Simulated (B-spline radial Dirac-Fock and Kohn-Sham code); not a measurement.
## Energy-loss ionisation edge M1 of Nd

System: atomic neodymium, configuration [Xe] 4f4 6s2. Level of theory: the first Born approximation with generalised oscillator strengths from a Dirac-Hartree-Slater potential (longitudinal and transverse terms; continuum final states only, so no white lines or fine structure); a radial atomic solver. The edge is taken at 1575.0 eV (tabulated value).

Edge shape dσ/dE in barn per eV:

```csv
E − edge (eV),"120 kV, 10 mrad","200 kV, 5 mrad","300 kV, 10 mrad"
1,0.254,0.140,0.351
3,0.253,0.139,0.349
6,0.250,0.137,0.346
10,0.245,0.135,0.341
15,0.242,0.133,0.336
20,0.240,0.132,0.334
30,0.237,0.130,0.331
40,0.233,0.128,0.326
50,0.227,0.125,0.320
65,0.219,0.120,0.310
80,0.212,0.116,0.302
100,0.204,0.111,0.291
125,0.193,0.105,0.278
150,0.183,0.0995,0.266
200,0.165,0.0894,0.244
250,0.149,0.0802,0.223
300,0.135,0.0721,0.205
```

For the first setting the maximum lies 1 eV above the edge. The intensity 300 eV above the edge is 53 % of the maximum.

Values without a named source are computed, but for edge energies of neutral atoms, which are taken from tables.
